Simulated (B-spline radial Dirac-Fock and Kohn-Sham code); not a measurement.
Form factor and incoherent scattering function of Am⁷¹⁺

System: Am⁷¹⁺, 1s2 2s2 2p6 3s2 3p6 3d6.

The run's input, task.json:

```json
{"items": [{
  "Z": 95,
  "q": 71,
  "cfg": [[1, 0, 2], [2, 0, 2], [2, 1, 6], [3, 0, 2], [3, 1, 6], [3, 2, 6]],
  "A": 243,
  "rrms": 5.9048,
  "do": ["scatter"],
  "s": [0.0, 0.07, 0.08, 0.1, 0.12, 0.14, 0.17, 0.21, 0.25, 0.3, 0.36, 0.43, 0.51, 0.62, 0.74, 0.89, 1.07, 1.28, 1.54, 1.85, 2.22, 2.67, 3.2],
  "pz": [0, 0.1, 0.15, 0.21, 0.31, 0.45, 0.65, 0.94, 1.4, 2.0, 2.9, 4.2, 6.1, 8.8, 13.0, 19.0, 27.0, 39.0, 57.0, 83.0, 120.0],
  "hv_scatter": [2000, 8047.8, 10000, 20000, 30000, 50000, 100000, 1000000]
}]}
```

Run with: `python xray_run.py task.json out`

Level of theory: relativistic Hartree-Fock (Dirac-Fock) wave functions, averaged over the configuration; a radial B-spline solver. f₀ is the Fourier transform of the spherical electron density, S the Waller-Hartree incoherent function, and s = sin θ/λ.

```tsv
s (Å⁻¹)	f₀	S
0	24.000	0.000
0.07	23.989	0.010
0.08	23.985	0.013
0.1	23.977	0.021
0.12	23.967	0.030
0.14	23.955	0.041
0.17	23.934	0.060
0.21	23.899	0.092
0.25	23.858	0.130
0.3	23.795	0.187
0.36	23.706	0.269
0.43	23.582	0.381
0.51	23.415	0.533
0.62	23.143	0.779
0.74	22.793	1.093
0.89	22.281	1.548
1.07	21.572	2.171
1.28	20.634	2.981
1.54	19.348	4.068
1.85	17.707	5.422
2.22	15.712	7.029
2.67	13.402	8.859
3.2	11.042	10.757
```

f₀ starts at the number of electrons, 24, and has fallen to half at s ≈ 2.98 Å⁻¹. The sum of ⟨r²⟩ over the electrons is 0.3103 bohr².

Values without a named source are computed, but for edge energies of neutral atoms, which are taken from tables.
